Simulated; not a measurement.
Program: an electronic-structure code. Geometries: PBE0-D4/def2-TZVP. ΔE: electronic, gas phase. CCSD(T)/CBS adds triple-zeta CCSD(T) − MP2 to the extrapolated MP2 energy (def2 sets, frozen cores). This one scheme is used for every species. DFT in def2-TZVPP. B3LYP here is the variant with VWN-RPA as its local correlation; programs differ in this. HSE06 is defined as in plane-wave codes. For Ge outer-core shells are correlated without core-valence functions, which leaves a few kJ/mol of doubt a bond. Scalar relativity is left out up to krypton. One conformer a species, not always the lowest.

Reaction (cleavage of the Ge–Si bond): `N=C(F)[SiH2][GeH3]` + `C=CS` → `C=C[S][GeH3]` + `N=C(F)[SiH3]`

| level | ΔE (kJ/mol) | difference from CCSD(T)/CBS |
| --- | --- | --- |
| LDA (SPW92) | -12.3 | 12.6 |
| BLYP-D4 | -22.6 | 2.3 |
| B3LYP-D4 | -23.9 | 1.0 |
| HSE06-D4 | -18.8 | 6.1 |
| B2PLYP | -26.6 | -1.7 |
| B3LYP | -22.8 | 2.1 |
| r2SCAN0 | -22.0 | 2.9 |
| HSE06 | -18.6 | 6.3 |
| CAM-B3LYP | -23.8 | 1.1 |
| CCSD/def2-SVP | -25.1 | -0.2 |
| HF/def2-TZVPP | -36.3 | -11.4 |
| MP2/def2-TZVPP | -31.8 | -6.9 |
| SCS-MP2/def2-TZVPP | -32.8 | -7.9 |
| HF/def2-QZVPP | -36.4 | -11.5 |
| SCS-MP2/def2-QZVPP | -33.1 | -8.2 |
| HF/CBS(def2) | -36.5 | -11.6 |
| CCSD(T)/CBS | -24.9 | 0 |

Largest T1 diagnostic among the species: 0.014.

Leaving LDA and LC-ωPBE aside and taking each functional with its dispersion term where it has one, the values, not all of them listed here, spread over 12.0 kJ/mol, from BHLYP-D4 to PBE-D4. LDA lies +3.0 kJ/mol from PBE without D4. From PBE to PBE0 (25 % exact exchange), in def2-TZVPP and without D4, ΔE moves by −3.1 kJ/mol. In def2-TZVPP, CCSD(T) changes the Hartree–Fock value by +11.2 kJ/mol (the triples alone add −0.1 kJ/mol) and MP2 changes it by +4.5 kJ/mol.

CCSD(T)/CBS has its own doubt, a few kJ/mol and more with outer-core shells, so smaller differences from it don't rank the levels.

Wall-clock times of runs on species here (7 to 11 atoms): BLYP-D4/def2-TZVPP single point (4 runs), 0.55 to 1.8 s each on 2 to 4 threads; LC-wPBE/def2-TZVPP single point (4 runs), 0.7 to 2.3 s each on 2 to 4 threads; BHLYP-D4/def2-TZVPP single point (4 runs), 0.75 to 3 s each on 2 to 4 threads; MP2/def2-QZVPP single point (3 runs), 12 to 22 s each on 2 to 4 threads; CCSD(T)/def2-TZVPP single point (4 runs), 6 s to 2.7 min each on 2 to 4 threads; CCSD(T)/def2-QZVPP single point, 5.6 min on 4 threads. They ran on various Arm Neoverse and Intel Xeon processors. The hosts were shared with other jobs. The program was a development build.
